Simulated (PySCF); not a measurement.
C$_{2}$H$_{7}$ClSi$_{2}$, singlet, geometry from GFN2-xTB.

Here is a job for PySCF.
```python
from pyscf import gto, scf, dft, solvent

mol = gto.M(
    atom='''
Si   -3.185382   -0.047333    0.232633
C    -1.390197   -0.583431    0.429858
C    -0.326069    0.198984    0.255766
Si    1.466985   -0.336272    0.453962
Cl    2.552061    0.558948   -1.000537
H    -3.233865    1.373725   -0.111834
H    -3.884557   -0.285715    1.498422
H    -3.804355   -0.847922   -0.826958
H    -1.218667   -1.618427    0.705965
H    -0.499382    1.233909   -0.022553
H     1.604743   -1.782378    0.298353
H     2.006212    0.101840    1.741654
''',
    basis='6-31g',
    charge=0,
    spin=0,
    verbose=4,
)

mf = dft.RKS(mol)
mf.xc = 'm062x'
mf = mf.PCM()
mf.with_solvent.method = 'IEF-PCM'
mf.with_solvent.eps = 32.613
mf.with_solvent.r_probe = 0.5
mf.kernel()
```

**Question.** What does this run give for the number of basis functions, Mulliken (on the basis functions themselves) charges in atom order, total energy, HOMO-LUMO gap, HOMO energy, dipole moment?

**Answer.** 
```json
{
 "number_of_basis_functions": "71",
 "Mulliken (on the basis functions themselves) charges in atom order": "Si1 0.55, C2 -0.39, C3 -0.41, Si4 0.66, Cl5 -0.33, H6 -0.10, H7 -0.10, H8 -0.10, H9 0.18, H10 0.19, H11 -0.08, H12 -0.08",
 "total_energy": "-1119.341294 Ha",
 "HOMO-LUMO gap": "9.37 eV",
 "HOMO energy": "-9.25 eV",
 "dipole_moment": "3.06 D"
}
```
